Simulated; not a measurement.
`C[CH2][Ga]([F])[SH]` → `[CH2]` (triplet) + `[CH3][Ga]([F])[SH]` at 600 K and 1 bar (formal loss of a carbene).

Gas-phase electronic energies from the program, PBE0-D4/def2-TZVP geometries. CCSD(T)/CBS is the MP2 limit (def2-TZVPP, def2-QZVPP) plus CCSD(T) − MP2 in def2-TZVPP, frozen cores. This one scheme is used for every species. Triplets are unrestricted, without spin–orbit coupling. For Ga outer-core shells are correlated without core-valence functions, which leaves a few kJ/mol of doubt a bond. Scalar relativity is left out up to krypton. Each species was taken in one conformer, which may not be the lowest.

| species | CCSD(T)/CBS energy (Eh) | H − E (kJ/mol) | S (J/(mol·K)) |
| --- | --- | --- | --- |
| `C[CH2][Ga]([F])[SH]` | -2501.31839 | 268.3 | 480.3 |
| `[CH2]` (triplet) | -39.09499 | 66.5 | 220.8 |
| `[CH3][Ga]([F])[SH]` | -2462.06172 | 180.1 | 439.1 |

H − E and S are ideal-gas, rigid-rotor, harmonic terms from PBE0-D4/def2-TZVP, for one conformer and one mirror image of each species, with the whole ground term of open shells counted as degenerate. 1 Eh = 2625.50 kJ/mol, R = 8.31446 J/(mol·K).

Problem. By hand: ΔE, ΔH, ΔS and ΔG.

Solution. ΔE = (-39.09499) + (-2462.06172) − (-2501.31839) = 0.16168 Eh = 424.5 kJ/mol. Δ(H − E) = 66.5 + 180.1 − 268.3 = -21.7, so ΔH = 402.8 kJ/mol. ΔS = 220.8 + 439.1 − 480.3 = 179.6 J/(mol·K). ΔG = 402.8 − 600 × (179.6)/1000 = 295.0 kJ/mol.

Problem. By hand: the equilibrium constant, and the temperature at which ΔG would vanish if ΔH and ΔS stayed fixed.

Solution. log₁₀ K = −ΔG/(RT ln 10) = -25.7. ΔG = 0 at ΔH/ΔS = 2243 K.

The number of gas molecules changes by +1, which sets the sign of ΔS. A doubt of 5 kJ/mol in ΔE shifts log₁₀ K by 0.4 here. Other conformers and mirror images would add mixing entropy, several J/(mol·K) or more a flexible species. Modes under 60 cm⁻¹, often nearly free rotors, make the harmonic entropy too high. A triplet takes part, so the spin changes. These are equilibria of isolated gas molecules and say nothing of rates. Largest T1 diagnostic: 0.013 (customary marks: 0.02 for closed shells, 0.045 for open ones).

Wall times of runs on species here (3 to 11 atoms): PBE0-D4/def2-TZVPP single point (3 runs), 0.5 to 5.5 s each on 2 to 4 threads; CCSD(T)/def2-QZVPP single point, 5.5 s on 2 threads; MP2/def2-QZVPP single point (2 runs), 14 to 37 s each on 4 threads; PBE0-D4/def2-TZVP relaxation (3 runs), 2.4 to 90 s each on 2 to 4 threads; CCSD(T)/def2-TZVPP single point (3 runs), 1 s to 6.3 min each on 2 to 4 threads; PBE0-D4/def2-TZVP vibrational analysis (3 runs), 1.9 s to 3.8 min each on 2 to 4 threads. They ran on AMD EPYC 7R13 or Arm Neoverse V1 (where recorded). Some hosts were shared, and the program was a development build.
